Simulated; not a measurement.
The gradient vanishes at this geometry of TeO2 (point group D∞h).

```xyz
3

Te     0.0000     0.0000     0.0000
O      0.0000     0.0000     1.8419
O      0.0000     0.0000    -1.8419
```
Charge 0, spin multiplicity 1.

Q: Is this stationary point a minimum or a saddle point for PBE0-D3(BJ)/def2-TZVP with def2 ECPs, restricted as run? Give the evidence from the Hessian.

A: Saddle of order 2, 438i, 438i cm⁻¹. Vibrational wavenumbers (cm⁻¹): 438i, 438i, 780, 783. The lowest imaginary mode moves mainly O2, O3. Stepping along it and relaxing lowers the energy by 249.2 kJ/mol: the bonds are kept, in a shape that is bent, 110° (that point against this one: O–Te 1.78 against 1.84 Å; sorted bond angles differing by up to 70°), and the point group is then C2v (minimum). The finite-difference Hessian keeps the D3 coordination weights fixed.
